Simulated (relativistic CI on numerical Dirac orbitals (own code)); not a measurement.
**Inner-shell lines of Ar²⁺**

Method of calculation: Dirac-Coulomb-Breit CI, separate exchange-only KLI orbitals for each configuration, a model potential for QED, unscaled Slater integrals (own radial code, finite nucleus).

Configurations in the expansion (outside the closed core 1s2 2s2): 2p⁶3s²3p⁴, 2p⁵3s²3p⁴3d, 2p⁵3s²3p⁴4s, 2p⁵3s²3p⁴4d, 2p⁵3s3p⁵3d, 2p⁵3s3p⁵4d, 2p⁵3s3p⁵4s. Levels of other configurations are missing.

The table holds the strongest lines. The upper levels have an inner-shell vacancy. Auger decay, open to those above the ionisation limit, is not computed, and radiative decays to configurations outside the model are missing too. Absolute energies can be off by a few tenths of a per cent, and with unscaled integrals term splittings come out 10 to 25 % too wide, so close lines can change order. LS names give the leading component, which can be well under half, for lower levels too. Brackets number the levels in order of energy.

```tsv
λ (Å)	Upper	Lower	A (s⁻¹)	gA (s⁻¹)
47.9238	2p⁵3s²3p⁴3d ³P°2 [67]	2p⁶3s²3p⁴ ³P2 [1]	1.24e+11	6.18e+11
47.8548	2p⁵3s²3p⁴3d ³P°2 [73]	2p⁶3s²3p⁴ ³P2 [1]	9.36e+10	4.68e+11
47.7675	2p⁵3s²3p⁴3d ³F°3 [77]	2p⁶3s²3p⁴ ³P2 [1]	7.29e+10	5.10e+11
47.7618	2p⁵3s²3p⁴3d ³D°3 [115]	2p⁶3s²3p⁴ ¹D2 [4]	6.86e+10	4.80e+11
47.7424	2p⁵3s²3p⁴3d ³F°3 [117]	2p⁶3s²3p⁴ ¹D2 [4]	1.30e+11	9.11e+11
47.7284	2p⁵3s²3p⁴3d ³F°3 [82]	2p⁶3s²3p⁴ ³P2 [1]	1.26e+11	8.82e+11
47.7051	2p⁵3s²3p⁴3d ³P°0 [86]	2p⁶3s²3p⁴ ³P1 [2]	4.29e+11	4.29e+11
47.7035	2p⁵3s²3p⁴3d ⁵D°2 [87]	2p⁶3s²3p⁴ ³P1 [2]	8.73e+10	4.36e+11
47.6981	2p⁵3s²3p⁴3d ³S°1 [121]	2p⁶3s²3p⁴ ¹D2 [4]	1.49e+11	4.46e+11
47.6614	2p⁵3s²3p⁴3d ¹P°1 [124]	2p⁶3s²3p⁴ ¹D2 [4]	1.34e+11	4.02e+11
47.6537	2p⁵3s²3p⁴3d ³P°1 [165]	2p⁶3s²3p⁴ ¹S0 [5]	2.51e+11	7.52e+11
47.6134	2p⁵3s²3p⁴3d ³F°2 [95]	2p⁶3s²3p⁴ ³P1 [2]	8.70e+10	4.35e+11
47.604	2p⁵3s²3p⁴3d ³F°3 [94]	2p⁶3s²3p⁴ ³P2 [1]	8.15e+10	5.70e+11
47.5202	2p⁵3s²3p⁴3d ³D°1 [103]	2p⁶3s²3p⁴ ³P0 [3]	2.71e+11	8.14e+11
47.498	2p⁵3s²3p⁴3d ³P°1 [105]	2p⁶3s²3p⁴ ³P1 [2]	3.11e+11	9.33e+11
47.485	2p⁵3s²3p⁴3d ³F°2 [137]	2p⁶3s²3p⁴ ¹D2 [4]	2.36e+11	1.18e+12
47.4809	2p⁵3s²3p⁴3d ¹F°3 [138]	2p⁶3s²3p⁴ ¹D2 [4]	3.99e+11	2.79e+12
47.4743	2p⁵3s²3p⁴4s ³D°3 [104]	2p⁶3s²3p⁴ ³P2 [1]	6.21e+10	4.34e+11
47.4496	2p⁵3s²3p⁴3d ³D°2 [109]	2p⁶3s²3p⁴ ³P1 [2]	1.74e+11	8.68e+11
47.4468	2p⁵3s²3p⁴3d ³D°1 [111]	2p⁶3s²3p⁴ ³P0 [3]	1.96e+11	5.87e+11
47.4244	2p⁵3s²3p⁴3d ³D°2 [109]	2p⁶3s²3p⁴ ³P2 [1]	1.28e+11	6.38e+11
47.414	2p⁵3s²3p⁴3d ¹D°2 [142]	2p⁶3s²3p⁴ ¹D2 [4]	1.51e+11	7.57e+11
47.3786	2p⁵3s²3p⁴3d ³D°3 [115]	2p⁶3s²3p⁴ ³P2 [1]	1.65e+11	1.16e+12
47.3752	2p⁵3s²3p⁴3d ³F°3 [147]	2p⁶3s²3p⁴ ¹D2 [4]	8.11e+10	5.68e+11
47.3595	2p⁵3s²3p⁴3d ³F°3 [117]	2p⁶3s²3p⁴ ³P2 [1]	9.32e+10	6.53e+11
47.3428	2p⁵3s²3p⁴3d ³P°2 [120]	2p⁶3s²3p⁴ ³P1 [2]	1.36e+11	6.79e+11
47.3261	2p⁵3s²3p⁴3d ¹D°2 [150]	2p⁶3s²3p⁴ ¹D2 [4]	9.40e+10	4.70e+11
47.3159	2p⁵3s²3p⁴3d ³S°1 [121]	2p⁶3s²3p⁴ ³P2 [1]	3.65e+11	1.09e+12
47.3077	2p⁵3s²3p⁴3d ¹P°1 [184]	2p⁶3s²3p⁴ ¹S0 [5]	3.10e+11	9.30e+11
47.1834	2p⁵3s²3p⁴3d ³P°2 [130]	2p⁶3s²3p⁴ ³P2 [1]	1.35e+11	6.77e+11
47.1574	2p⁵3s²3p⁴3d ¹D°2 [160]	2p⁶3s²3p⁴ ¹D2 [4]	1.00e+11	5.02e+11
45.783	2p⁵3s²3p⁴4d ³P°1 [304]	2p⁶3s²3p⁴ ¹D2 [4]	1.34e+11	4.01e+11
45.7483	2p⁵3s²3p⁴4d ¹D°2 [309]	2p⁶3s²3p⁴ ¹D2 [4]	8.42e+10	4.21e+11
45.5804	2p⁵3s²3p⁴4d ³S°1 [277]	2p⁶3s²3p⁴ ³P2 [1]	1.24e+11	3.73e+11
45.4618	2p⁵3s²3p⁴4d ³F°2 [341]	2p⁶3s²3p⁴ ¹D2 [4]	8.73e+10	4.37e+11
```

Time and hardware: the run behind this took 1.6 s of wall time on one thread (processor not recorded).
